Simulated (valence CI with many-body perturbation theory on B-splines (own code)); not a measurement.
## Forbidden lines of Db XXIII

Computed by relativistic CI+MBPT: five valence electrons over a frozen Dirac-Fock core [Xe] 4f14 5d10, a basis of 7 s, 7 p, 7 d, 7 f, 4 g, 2 h functions for each j, with the one-electron correlation potential Σ1, the two-electron term Σ2, the three-electron term Σ3, Breit, model QED; selected CI, second order for the rest, scaled by the run's own slope (own B-spline code, finite nucleus).

No measured spectrum was set against this ion. As an estimate, terms of the open shell hold to a few per cent of their energy, and close levels can change places; configurations with another count of f electrons can be misplaced by thousands of cm⁻¹. Core correlation moves these levels by up to 13000 cm⁻¹, and in measured spectra 5 to 20 % of such shifts remained as error; rates that hang on mixing are uncertain with them. Among the levels kept, up to 390 cm⁻¹ of a level comes from second order outside the variational space, and about a tenth of that is noise between levels of different J, which matters for small intervals. The start configuration was taken from a lighter ion of the sequence.

Lines 51 to 100 of 120 in falling wavelength, among levels below 19.463 eV, chosen from the decays that carry over 1 % of a level's rate. Wavelengths and rates use the calculated energies, so an error of 2000 cm⁻¹ moves a line at 273.4 nm by 5.5 % and its rate by three times that or more. Weak lines are less certain than strong ones. Lines between different terms over intervals too small for the method are left out, as are lines whose strength nearly cancels. Where a level lies close to another of its J and parity, the split of strength between their lines is uncertain.

Levels are named by their leading jj configuration (3d3/2^4 stands for four electrons in 3d with j = 3/2), which in mixed levels can hold well under half, so a name can repeat and another be missing. Letters in brackets count levels of one name in rising energy.

```tsv
λ vac (nm)	Upper	Lower	Type	A (s⁻¹)	Branch %
273.4	(5f5/2^2 5f7/2 6s^2) J=5/2 [b]	(5f5/2^3 6s^2) J=5/2	M1	3.90e+02	49.9
273.2	(5f7/2^3 6s^2) J=9/2	(5f5/2 5f7/2^2 6s^2) J=7/2 [a]	M1	5.41e+02	33.3
261.2	(5f5/2^2 5f7/2 6s^2) J=11/2 [b]	(5f5/2^2 5f7/2 6s^2) J=11/2 [a]	M1	3.57e+01	25.6
259.2	(5f5/2 5f7/2^2 6s^2) J=7/2 [a]	(5f5/2^2 5f7/2 6s^2) J=5/2 [a]	M1	1.12e+03	71.5
257.6	(5f5/2 5f7/2^2 6s^2) J=5/2 [a]	(5f5/2^2 5f7/2 6s^2) J=7/2 [b]	M1	1.49e+02	12.9
256.5	(5f7/2^3 6s^2) J=9/2	(5f5/2 5f7/2^2 6s^2) J=9/2 [a]	M1	3.18e+02	19.6
254.0	(5f5/2 5f7/2^2 6s^2) J=13/2 [b]	(5f5/2^2 5f7/2 6s^2) J=11/2 [b]	M1	2.38e+02	36.2
251.3	(5f5/2 5f7/2^2 6s^2) J=15/2	(5f5/2^2 5f7/2 6s^2) J=13/2	M1	5.90e+02	61.2
245.9	(5f5/2 5f7/2^2 6s^2) J=7/2 [c]	(5f5/2 5f7/2^2 6s^2) J=7/2 [a]	M1	4.06e+01	4.2
242.2	(5f5/2 5f7/2^2 6s^2) J=9/2 [b]	(5f5/2^2 5f7/2 6s^2) J=7/2 [b]	M1	9.14e+02	68.0
242.2	(5f5/2 5f7/2^2 6s^2) J=7/2 [b]	(5f5/2^2 5f7/2 6s^2) J=7/2 [b]	M1	7.32e+01	13.0
238.3	(5f5/2 5f7/2^2 6s^2) J=3/2 [b]	(5f5/2^2 5f7/2 6s^2) J=5/2 [b]	M1	2.37e+02	11.3
238.0	(5f5/2 5f7/2^2 6s^2) J=3/2 [a]	(5f5/2^2 5f7/2 6s^2) J=5/2 [a]	M1	2.09e+02	12.4
238.0	(5f5/2 5f7/2^2 6s^2) J=3/2 [a]	(5f5/2^2 5f7/2 6s^2) J=3/2 [a]	M1	1.36e+03	81.2
237.7	(5f5/2 5f7/2^2 6s^2) J=11/2 [a]	(5f5/2^2 5f7/2 6s^2) J=13/2	M1	1.04e+02	9.7
237.2	(5f5/2 5f7/2^2 6s^2) J=3/2 [b]	(5f5/2^2 5f7/2 6s^2) J=1/2	M1	8.96e+02	42.7
237.2	(5f5/2 5f7/2^2 6s^2) J=3/2 [b]	(5f5/2^2 5f7/2 6s^2) J=3/2 [b]	M1	5.30e+02	25.3
234.1	(5f5/2 5f7/2^2 6s^2) J=9/2 [a]	(5f5/2^2 5f7/2 6s^2) J=9/2 [a]	M1	1.08e+03	59.2
233.2	(5f5/2^2 5f7/2 6s^2) J=9/2 [b]	(5f5/2^2 5f7/2 6s^2) J=11/2 [a]	M1	1.45e+01	7.5
221.8	(5f5/2 5f7/2^2 6s^2) J=7/2 [a]	(5f5/2^2 5f7/2 6s^2) J=9/2 [a]	M1	1.93e+01	1.2
218.9	(5f5/2 5f7/2^2 6s^2) J=13/2 [a]	(5f5/2^2 5f7/2 6s^2) J=11/2 [a]	M1	1.86e+03	91.8
215.4	(5f5/2^2 5f7/2 6s^2) J=9/2 [a]	(5f5/2^3 6s^2) J=9/2	M1	8.50e+02	98.2
213.9	(5f5/2 5f7/2^2 6s^2) J=5/2 [a]	(5f5/2^2 5f7/2 6s^2) J=7/2 [a]	M1	3.58e+02	31.1
212.0	(5f5/2 5f7/2^2 6s^2) J=5/2 [b]	(5f5/2^2 5f7/2 6s^2) J=5/2 [b]	M1	1.03e+03	36.7
211.3	(5f5/2 5f7/2^2 6s^2) J=11/2 [a]	(5f5/2^2 5f7/2 6s^2) J=9/2 [a]	M1	6.65e+02	62.3
211.1	(5f5/2 5f7/2^2 6s^2) J=5/2 [b]	(5f5/2^2 5f7/2 6s^2) J=3/2 [b]	M1	5.09e+02	18.1
209.4	(5f5/2 5f7/2^2 6s^2) J=13/2 [b]	(5f5/2^2 5f7/2 6s^2) J=15/2	M1	1.08e+02	16.5
204.9	(5f7/2^3 6s^2) J=15/2	(5f5/2 5f7/2^2 6s^2) J=13/2 [a]	M1	1.60e+03	70.3
204.2	(5f5/2 5f7/2^2 6s^2) J=5/2 [a]	(5f5/2^2 5f7/2 6s^2) J=5/2 [a]	M1	1.42e+02	12.3
204.2	(5f5/2 5f7/2^2 6s^2) J=5/2 [a]	(5f5/2^2 5f7/2 6s^2) J=3/2 [a]	M1	3.61e+02	31.3
203.2	(5f5/2 5f7/2^2 6s^2) J=9/2 [b]	(5f5/2^2 5f7/2 6s^2) J=7/2 [a]	M1	6.09e+01	4.5
203.1	(5f5/2 5f7/2^2 6s^2) J=7/2 [b]	(5f5/2^2 5f7/2 6s^2) J=7/2 [a]	M1	1.49e+01	2.6
199.4	(5f5/2^2 5f7/2 6s^2) J=3/2 [b]	(5f5/2^3 6s^2) J=3/2	M1	2.89e+01	8.3
199.4	(5f5/2^2 5f7/2 6s^2) J=1/2	(5f5/2^3 6s^2) J=3/2	M1	6.66e+02	95.1
198.7	(5f5/2^2 5f7/2 6s^2) J=5/2 [b]	(5f5/2^3 6s^2) J=3/2	M1	3.68e+02	47.2
195.7	(5f5/2 5f7/2^2 6s^2) J=17/2	(5f5/2^2 5f7/2 6s^2) J=15/2	M1	5.11e+02	87.0
193.1	(5f7/2^3 6s^2) J=9/2	(5f5/2^2 5f7/2 6s^2) J=9/2 [b]	M1	2.73e+02	16.8
185.3	(5f5/2 5f7/2^2 6s^2) J=1/2	(5f5/2^2 5f7/2 6s^2) J=3/2 [a]	M1	1.32e+02	13.2
181.3	(5f5/2^2 5f7/2 6s^2) J=7/2 [a]	(5f5/2^3 6s^2) J=9/2	M1	1.84e+02	92.7
180.5	(5f5/2 5f7/2^2 6s^2) J=5/2 [b]	(5f5/2^2 5f7/2 6s^2) J=7/2 [b]	M1	4.96e+02	17.6
179.8	(5f5/2 5f7/2^2 6s^2) J=11/2 [b]	(5f5/2^2 5f7/2 6s^2) J=13/2	M1	9.77e+01	11.1
179.5	(5f5/2 5f7/2^2 6s^2) J=9/2 [a]	(5f5/2^2 5f7/2 6s^2) J=11/2 [a]	M1	2.46e+02	13.5
177.3	(5f7/2^3 6s^2) J=9/2	(5f5/2^2 5f7/2 6s^2) J=11/2 [b]	M1	2.71e+02	16.7
168.3	(5f5/2 5f7/2^2 6s^2) J=13/2 [b]	(5f5/2^2 5f7/2 6s^2) J=13/2	M1	2.37e+02	36.0
165.8	(5f5/2 5f7/2^2 6s^2) J=11/2 [a]	(5f5/2^2 5f7/2 6s^2) J=11/2 [a]	M1	2.45e+02	22.9
165.7	(5f5/2 5f7/2^2 6s^2) J=3/2 [b]	(5f5/2^2 5f7/2 6s^2) J=5/2 [a]	M1	3.71e+02	17.7
164.3	(5f5/2 5f7/2^2 6s^2) J=11/2 [b]	(5f5/2^2 5f7/2 6s^2) J=9/2 [a]	M1	4.60e+01	5.2
164.3	(5f5/2 5f7/2^2 6s^2) J=7/2 [c]	(5f5/2^2 5f7/2 6s^2) J=5/2 [b]	M1	5.55e+02	57.1
163.5	(5f5/2 5f7/2^2 6s^2) J=7/2 [d]	(5f5/2^2 5f7/2 6s^2) J=9/2 [b]	M1	7.01e+02	60.1
158.5	(5f5/2^2 5f7/2 6s^2) J=7/2 [b]	(5f5/2^3 6s^2) J=9/2	M1	2.59e+01	3.7
```

The calculation behind this took 24 min of wall time on one thread of Intel Xeon at 2.3 GHz. The host was shared with other jobs.
